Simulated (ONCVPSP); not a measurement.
## What the settings do to the ONCV potential of curium

Base potential:

| Item | Value |
| --- | --- |
| Element | curium (Cm) |
| Generator | ONCVPSP 4.0.1 |
| Type | optimised norm-conserving Vanderbilt (ONCV) |
| Functional | PBE |
| Relativity | scalar-relativistic |
| Frozen core | [Xe] 4f14 5d10 |
| Valence charge | 18 |
| Reference configuration | 5f6 6s2 6p6 6d2 7s2 |
| Partial waves | 6s+7s: rc 1.95 bohr, ncon 4, nbas 8, qcut 5.5 1/bohr, 2 projectors; 6p: rc 2.60 bohr, ncon 3, nbas 8, qcut 4.5 1/bohr, 3 projectors, debl 1.5 Ha; 6d: rc 4.00 bohr, ncon 4, nbas 8, qcut 4.5 1/bohr, 2 projectors, debl 0.8 Ha; 5f: rc 1.00 bohr, ncon 4, nbas 7, qcut 11.8 1/bohr, 2 projectors, debl 1.4 Ha |
| Local potential | polynomial inside 0.75 bohr (lpopt 5, dvloc0 1 Ha) |
| Core correction | Teter function, fcfact 5, rcfact 1.1 |

All-electron outer shells of the reference configuration (PBE, scalar-relativistic, ld1.x):

```json
{"shell": "5d", "level (eV)": "-125.97", "outermost node (bohr)": "0.40", "outermost maximum (bohr)": "0.73"}
{"shell": "6s", "level (eV)": "-59.31", "outermost node (bohr)": "0.71", "outermost maximum (bohr)": "1.22"}
{"shell": "6p", "level (eV)": "-28.36", "outermost node (bohr)": "0.81", "outermost maximum (bohr)": "1.47"}
{"shell": "5f", "level (eV)": "-10.59", "outermost node (bohr)": "0.40", "outermost maximum (bohr)": "0.90"}
{"shell": "7s", "level (eV)": "-4.94", "outermost node (bohr)": "1.58", "outermost maximum (bohr)": "3.15"}
{"shell": "6d", "level (eV)": "-2.87", "outermost node (bohr)": "0.97", "outermost maximum (bohr)": "2.14"}
```

Cutoffs, loose and tight: the cutoffs (Ha) at which the residual kinetic energy of the hardest occupied pseudo-wave falls to 1 and 0.1 mHa per electron. They do not see the model core or the augmentation charge, which bear on the density cutoff. Test errors are all-electron minus pseudo excitation energies from the reference, over the configurations 5f7 6s2 6p6 6d1 7s2; 5f7 6s2 6p6 6d1 7s1; 5f7 6s2 6p6 6d1 7s0; 5f8 6s2 6p6 6d1 7s0. A dash means not determined; rows that change the core or the reference have their own tests.

A true bound ghost makes a file unfit for plane-wave use even where its test errors are small: the radial tests pick states by their node count and pass the ghost by.

| change | outcome | cutoff, loose | cutoff, tight | bound ghosts | GHOST(+) flags above zero | largest test error (meV) |
| --- | --- | --- | --- | --- | --- | --- |
| base | generated | 95 Ha | 190 Ha | s, p, d | s, p | -170 |
| core correction Teter function, fcfact 5, rcfact 0.98 | generated | 95 Ha | 190 Ha | s, p, d | s, p | -161 |
| core correction Teter function, fcfact 5, rcfact 1.06 | generated | 95 Ha | 190 Ha | s, p, d | s, p | -167 |
| core correction Teter function, fcfact 5, rcfact 1.2 | generated | 95 Ha | 190 Ha | s, p, d | s, p | -177 |
| core correction Teter function, fcfact 5, rcfact 1.28 | generated | 95 Ha | 190 Ha | s, p, d | s, p | -183 |
| core correction Teter function, fcfact 5, rcfact 1.44 | generated | 95 Ha | 190 Ha | s, p, d | s, p | -196 |
| core correction Teter function, fcfact 5, rcfact 1.6 | generated | 95 Ha | 190 Ha | s, p, d | s, p | -215 |
| core correction Teter function, fcfact 5, rcfact 1.7 | generated | 95 Ha | 190 Ha | s, p, d | s, p | -230 |
| core correction Teter function, fcfact 5, rcfact 1.76 | generated | 95 Ha | 190 Ha | s, p, d | s, p | -243 |
| core correction Teter function, fcfact 5, rcfact 1.9 | generated | 95 Ha | 190 Ha | s, p, d | s, p | -286 |
| core correction Teter function, fcfact 5, rcfact 2.06 | generated | 95 Ha | 190 Ha | s, p, d | s, p | -359 |

Reading the sweep of the rcfact (base included, trends over the rows without a ghost): Bound ghosts are found at 0.98, 1.06, 1.1, 1.2, 1.28, 1.44, 1.6, 1.7, 1.76, 1.9, 2.06. Every judged row has one, so this setting neither creates nor removes them.

Run times: 11 timed runs behind this needed 9.2 to 15 s of wall time each (median 11 s), on one thread (processor not recorded).
